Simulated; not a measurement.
Correlation energies from several functionals, in hartree. Species: No [Rn] 5f14 7s2; Cm+ [Rn] 5f7 7s2; Cs4+ [Kr] 4d10 5s2 5p3. Calculated with a radial shooting solver on a logarithmic mesh with Libxc functionals: non-relativistic Kohn-Sham, LDA (Slater exchange, Perdew-Wang correlation), spin-polarised, spherical densities, point nucleus. Every spin shell is full or empty, so the densities are truly spherical. Functionals are evaluated on that one density, not self-consistently.

functional,No,Cm+,Cs4+
PW92,-10.973,-10.091,-5.0574
VWN5,-11.016,-10.131,-5.0798
PZ,-10.987,-10.095,-5.0543
Chachiyo,-10.863,-9.9795,-4.9928
PBE,-6.6134,-6.0107,-2.8079
P86,-7.4041,-6.7462,-3.1880
AM05,-10.394,-9.5431,-4.7218
OP (B88),-5.5659,-5.0963,-2.5671
TPSS,-6.6107,-6.0087,-2.8083
SCAN,-6.6909,-6.0851,-2.8076
r2SCAN,-6.6972,-6.0962,-2.8255

Timing: 3 timed runs behind this took 0.23 to 0.34 s of wall time each, on one thread (processor not recorded).
